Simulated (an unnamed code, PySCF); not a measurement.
Reaction R1 + R2 → P1, each structure at its B3LYP-D3(BJ)/def2-TZVP stationary point, reached from a drawn start (curvature not checked).
R1: H2O (SMILES O), charge 0, multiplicity 1.
R2: CH2O3 (SMILES O=C(O)O), charge 0, multiplicity 1.
P1, CH4O4 (SMILES O.O=C(O)O) (charge 0, multiplicity 1):
```csv
atom,x (Å),y (Å),z (Å)
O,1.1055,-0.2775,-0.3746
C,0.1319,0.2596,-1.1289
O,0.2945,1.0291,-2.0337
O,-1.0447,-0.2141,-0.6985
H,1.9443,0.0875,-0.6904
H,-1.7292,0.1866,-1.2528
O,-0.1465,-0.2433,2.4290
H,-1.0148,-0.4232,2.0542
H,0.4589,-0.4047,1.6958
```

```
level                                                     reaction energy (kcal/mol)  minus MP2/CBS(aug-cc-pVTZ, aug-cc-pVQZ) + ΔCCSD(T)/aug-cc-pVTZ
--------------------------------------------------------  --------------------------  --------------------------------------------------------------
HF/aug-cc-pVQZ                                                                 -1.01                                                            1.95
r2SCAN/def2-TZVPPD                                                             -2.68                                                            0.28
r2SCAN-D4/def2-TZVPPD                                                          -2.94                                                            0.02
B97M-V/def2-TZVPPD                                                             -2.82                                                            0.14
B3LYP/def2-TZVPPD                                                              -1.63                                                            1.33
PBE0/def2-TZVPPD                                                               -2.07                                                            0.89
PBE0-D4/def2-TZVPPD                                                            -2.75                                                            0.21
M06-2X/def2-TZVPPD                                                             -2.91                                                            0.05
B2PLYP/def2-TZVPPD                                                             -2.24                                                            0.72
B2PLYP-D3(BJ)/def2-TZVPPD                                                      -2.81                                                            0.15
MP2/aug-cc-pVQZ                                                                -2.93                                                            0.04
SCS-MP2/aug-cc-pVTZ                                                            -2.71                                                            0.25
CCSD(T)/aug-cc-pVTZ                                                            -3.22                                                           -0.25
MP2/CBS(aug-cc-pVTZ, aug-cc-pVQZ) + ΔCCSD(T)/aug-cc-pVTZ                       -2.96                                                            0.00
```

 The comparison column counts from a level with limits of its own.

P less R. No zero-point or thermal terms. One arrangement of each flexible species, with no search for the lowest. No counterpoise correction.

Frozen-core correlation throughout. CBS(a, b) extrapolates the correlation energy as X⁻³ and adds the Hartree–Fock energy of set b.

Codes used: unnamed code (Gaussian basis) for Hartree–Fock, density functionals and correlated methods; PySCF for M06-2X and the D3/D4 terms. All values are computed, each at the level named.

The unnamed code is an electronic-structure program.
